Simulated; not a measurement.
Breaking the Al1–H2 bond in AlFH2 (SMILES [F][AlH2]) (multiplicity 1 held, fragments rigid). Energies count from the point at 1.570 Å.
Geometry at that point (charge 0, multiplicity 1):
```xyz
4

Al    -0.2467    -0.4788     0.1584
H      0.4707    -1.3122     1.2788
H     -1.5894    -0.8593    -0.5605
F      0.4806     0.9329    -0.3086
```

R- and RO- levels are restricted; in cc, def2 and unpolarised 6-31G sets they are followed outwards from rest. U- levels take the lowest unrestricted solution at each point, which mixes spins at long bonds. Active spaces are followed from a long bond inwards. Curves can end on different states.

Frozen-core correlation.

The values were computed with an electronic-structure code (Gaussian basis) for Hartree–Fock, density functionals and correlated methods.

```json
[
 {"level": "U-HF/cc-pV(D+d)Z", "energy at R = 5.024 Å (eV)": "2.961"},
 {"level": "R-MP2/cc-pV(D+d)Z", "energy at R = 5.024 Å (eV)": "(withheld)"},
 {"level": "U-MP2/cc-pV(D+d)Z", "energy at R = 5.024 Å (eV)": "3.539"},
 {"level": "U-CCSD/cc-pV(D+d)Z", "energy at R = 5.024 Å (eV)": "3.687"},
 {"level": "R-CCSD(T)/cc-pV(D+d)Z", "energy at R = 5.024 Å (eV)": "3.459"},
 {"level": "R-CCSDT(Q)/cc-pV(D+d)Z", "energy at R = 5.024 Å (eV)": "3.669"},
 {"level": "SC-NEVPT2 on CASSCF(2,2)/cc-pV(D+d)Z", "energy at R = 5.024 Å (eV)": "3.531"},
 {"level": "FIC-MRCISD on CASSCF(2,2)/cc-pV(D+d)Z", "energy at R = 5.024 Å (eV)": "3.664"},
 {"level": "FIC-MRCISD+Q on CASSCF(2,2)/cc-pV(D+d)Z", "energy at R = 5.024 Å (eV)": "3.695"}
]
```

Q: Complete the blanks.

A: 
- R-MP2/cc-pV(D+d)Z, energy at R = 5.024 Å (eV): 5.014

At 5.024 Å a single closed-shell determinant is a poor reference, so R-CCSD(T) ends too low (3.459 eV, against 3.695 eV from FIC-MRCISD+Q) and R-MP2 far too high: both are failures of the method on a broken bond, not the bond's true energy.

Doubts at one or more of the structures used: a spin-contaminated determinant (U-HF/cc-pV(D+d)Z, U-MP2/cc-pV(D+d)Z, U-CCSD/cc-pV(D+d)Z); a restricted determinant that unrestricted orbitals would lower (R-MP2/cc-pV(D+d)Z, R-CCSD(T)/cc-pV(D+d)Z, R-CCSDT(Q)/cc-pV(D+d)Z); other coupled-cluster roots lie near (R-CCSD(T)/cc-pV(D+d)Z, R-CCSDT(Q)/cc-pV(D+d)Z); T1 above 0.05 (R-CCSD(T)/cc-pV(D+d)Z, R-CCSDT(Q)/cc-pV(D+d)Z).

The program is a quantum-chemistry and plane-wave code.
